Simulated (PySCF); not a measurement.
Compound: C₆H₁₀O₃Si.
SMILES with atom numbers: `[O:1]=[CH:2][CH2:3][C@H:4]1[CH2:5][O:6][CH2:7][C:8](=[O:9])[SiH2:10]1`

Cartesian coordinates in Å at the GFN2-xTB level; atoms count from 1:
```xyz
20
C6H10O3Si angstrom
O      2.4951    0.2539    1.4982
C      2.8000   -0.2540    0.4527
C      1.8314   -0.5268   -0.6448
C      0.5759    0.3184   -0.4652
C     -0.5556   -0.1495   -1.3836
O     -1.7067    0.6506   -1.2448
C     -2.5585    0.2871   -0.1874
C     -1.9356    0.3327    1.1968
O     -2.6391    0.3127    2.1824
Si    -0.0085    0.3466    1.3612
H      3.8426   -0.5640    0.2617
H      2.3109   -0.3744   -1.6148
H      1.5825   -1.5924   -0.5765
H      0.8184    1.3429   -0.7622
H     -0.7987   -1.2048   -1.1857
H     -0.2605   -0.0553   -2.4355
H     -3.4085    0.9727   -0.2369
H     -2.9408   -0.7385   -0.3337
H      0.3009    1.5779    2.0735
H      0.2496   -0.9253    2.0416
```

NICS = −σ at a ghost point: NICS(0) at the centroid of the ring atoms, NICS(1) 1 Å to either side along the normal of their mean plane, zz for the tensor component along that normal. Level: GIAO PBE0/pcSseg-1 (PySCF, non-relativistic, gas phase) on the GFN2-xTB geometry, one conformer.

Ring bond lengths (Å), with Mayer bond orders in brackets: C4–C5 1.531 (1.01), C5–O6 1.409 (0.93), O6–C7 1.406 (0.93), C7–C8 1.519 (0.91), C8–Si10 1.934 (0.77), Si10–C4 1.918 (0.81).

Problem. What do the NICS probes read (ppm)?

Solution. 
```
               ring                                                    type  NICS(0)  NICS(1), two faces  NICS(1)zz, two faces  rms pucker (Å)  centre to ring atoms, mean (Å)
C4–C5–O6–C7–C8–Si10  6-membered ring with O and Si; formal bonds all single      3.1         -0.1 / -0.3             3.0 / 2.4            0.22                            1.56
```

Problem. What do they say, and how far can they be read as aromaticity?

Solution. 
- C4–C5–O6–C7–C8–Si10: mean NICS(1)zz 2.7 ppm, near zero. C4, C5, C7, Si10 have four or more neighbours, and the NICS criterion for π rings isn't applied.

Problem. Give the inner angles of the rings and the Hirshfeld charges of the ring atoms.

Solution. 
- C4–C5–O6–C7–C8–Si10: C4 110.5° (-0.123 e), C5 111.8° (+0.001 e), O6 115.0° (-0.145 e), C7 115.4° (-0.015 e), C8 119.1° (+0.064 e), Si10 102.9° (+0.292 e); sum 674.7° against 720° for a flat convex ring.

On Arm Neoverse V1, one thread, shared host with 32 logical CPUs at a one-minute load of 28, this took 64 s of wall time and 1.1 GiB of memory at its peak. This is the whole shielding run at PBE0/pcSseg-1, SCF included.
